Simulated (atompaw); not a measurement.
**Building the PAW (atompaw) potential for Pr (LDA (PW92), scalar-relativistic).**

Input for atompaw 4.2.0.5:

```
Pr 59
LDA-PW scalarrelativistic loggrid 2001 logderivrange -4 5 226
6 6 5 4 0 0
6 1 0
5 2 1
4 3 2
0 0 0
c
c
c
c
c
v
c
c
c
v
v
c
c
v
v
3
3.00 2.85 2.95 1.95
y
3.85
n
n
y
0.1
n
y
0.3
n
custom polynom2 7 10 vanderbiltortho sinc
bessel
3.00
3.00
3.00
3.00
3.00
3.00
1.85
1.85
PWSCFOUT
UPFDX 0.0125d0 UPFXMIN -7.d0 UPFZMESH 59.d0
END
```

Command:

```bash
atompaw < Pr.input > Pr.log
```

The program printed (summary file):

```
Completed calculations for Pr (AE)

 Exchange-correlation type: LDA, Perdew-Wang correlation

 Radial integration grid is logarithmic
 r0 =   1.1407368E-04 h =   6.7303470E-03   n =      2001 rmax =   8.0000000E+01

 Scalar relativistic calculation

 AEatom converged in  42 iterations
   nz     =  59.00
   delta  =       1.247243112669E-15

 All Electron Orbital energies:
  n  l      occupancy      energy
  1  0      2.0000000E+00 -3.0708567E+03
  2  0      2.0000000E+00 -4.9450769E+02
  3  0      2.0000000E+00 -1.0708922E+02
  4  0      2.0000000E+00 -2.1651516E+01
  5  0      2.0000000E+00 -3.1092067E+00
  6  0      2.0000000E+00 -2.8999685E-01
  2  1      6.0000000E+00 -4.4272637E+02
  3  1      6.0000000E+00 -9.0688413E+01
  4  1      6.0000000E+00 -1.6277287E+01
  5  1      6.0000000E+00 -1.7678214E+00
  6  1      0.0000000E+00 -1.0336012E-01
  3  2      1.0000000E+01 -6.7601369E+01
  4  2      1.0000000E+01 -8.5851507E+00
  5  2      1.0000000E+00 -2.2993561E-01
  4  3      2.0000000E+00 -4.7342967E-01

 Total energy
   Total                    :   -18461.12075440201079

 ---
 Completed calculations for Pr (SC)

 Exchange-correlation type: LDA, Perdew-Wang correlation

 Radial integration grid is logarithmic
 r0 =   1.1407368E-04 h =   6.7303470E-03   n =      2001 rmax =   8.0000000E+01

 Scalar relativistic calculation

 SCatom converged in   3 iterations
   nz     =  59.00
   delta  =       3.002983963824E-17

 Valence Electron Orbital energies:
  n  l      occupancy      energy
   6  0      2.0000000E+00 -2.8999685E-01
   5  1      6.0000000E+00 -1.7678214E+00
   6  1      0.0000000E+00 -1.0336011E-01
   5  2      1.0000000E+00 -2.2993561E-01
   4  3      2.0000000E+00 -4.7342967E-01

 Total energy
   Total                    :   -18461.12075438478860
   Valence                  :     -466.70890786011284

 PAW parameters:
       lmax =            3
         rc =    3.0171456802732606
        irc =         1514
   rc_shape =    2.8589841735363035
    rc_vloc =    2.9568349813652390
    rc_core =    1.9611846007622789
   Vloc: truncated form - Vps(r)=A.sin(qr)/r for r<rc
   Projector type: improved polynomial pseudization + Vanderbilt ortho.
   Sinc^2 compensation charge shape zeroed at   2.8590E+00

 Number of basis functions     8
 No.   n  nodes  l      Energy         Cp coeff         Occ
  1    6    5    0   -0.2899968E+00  0.1226915E+02  0.2000000E+01
  2  999    6    0    0.3850000E+01  0.1795651E+00  0.0000000E+00
  3    5    3    1   -0.1767821E+01  0.1428478E+02  0.6000000E+01
  4    6    4    1   -0.1033601E+00 -0.1610941E+03  0.0000000E+00
  5    5    2    2   -0.2299356E+00 -0.7715028E+03  0.1000000E+01
  6  999    3    2    0.1000000E+00 -0.7598622E+02  0.0000000E+00
  7    4    0    3   -0.4734297E+00 -0.1279825E+01  0.2000000E+01
  8  999    1    3    0.3000000E+00 -0.1389885E+02  0.0000000E+00

 Eigenvalues of overlap operator (in the basis of projectors):
    1        1.96409405E-01
    2        4.11833866E-01
    3        4.09717851E+00
    4        4.71695196E+00
    5        2.31501699E+01
    6        1.83691772E+02
    7        6.31976891E+03
    8        9.29969663E+03

 Orbital leakage outside PAW augmentation regions
   orb  is_core?  %out_of_sphere
   1 0    T           0.00
   2 0    T          -0.00
   3 0    T          -0.00
   4 0    T           0.00
   5 0    T           0.71
   6 0    F          80.88
   2 1    T           0.00
   3 1    T           0.00
   4 1    T           0.00
   5 1    F           3.29
   6 1    F          94.29
   3 2    T          -0.00
   4 2    T           0.00
   5 2    F          38.43
   4 3    F           1.18

 Summary of PAW energies
   Total valence energy     :   -466.70893084876792
   Smooth energy            :      7.11432002551964
   One center               :   -473.82325087428757
   Smooth kinetic           :      6.04878036102696
   Vloc energy              :      1.32923519826052
   Smooth exch-corr         :     -4.16386721483148
   One-center xc            :   -413.18765539754611
```

The run took about 27 s on one core of a shared server CPU.
